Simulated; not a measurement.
Results of a calculation; reference values are marked as such.
Correlation energies from several functionals, in hartree. Species: Lr100+ [He] 2s1; Pd [Kr] 4d10; O+ [He] 2s2 2p3. Code: a radial shooting solver on a logarithmic mesh with Libxc functionals. Model: non-relativistic Kohn-Sham, PBE, spin-polarised, spherical densities, point nucleus. Every spin shell is full or empty, so the densities are truly spherical. Functionals are evaluated on that one density, not self-consistently.

functional     Lr100+       Pd        O+
PW92         -0.42184  -4.3417  -0.45912
VWN5         -0.42227  -4.3608  -0.46177
PZ           -0.42274  -4.3395  -0.45207
Wigner       -0.12010  -2.4561  -0.27352
Chachiyo     -0.41927  -4.2824  -0.44412
PBE         -0.058650  -2.4143  -0.18793
LYP         -0.097360  -2.3159  -0.20730
P86          -0.37581  -2.7351  -0.20572
AM05         -0.36937  -4.0378  -0.40993
OP (B88)    -0.092492  -2.2471  -0.20869
SCAN        -0.063744  -2.4189  -0.18931
r2SCAN      -0.063892  -2.4324  -0.19053
B95          -0.14877  -2.9222  -0.20779
Tao-Mo      -0.041681  -2.3294  -0.16149

Cost: 3 timed runs behind this took 0.09 to 0.31 s of wall time each, on one thread (processor not recorded).
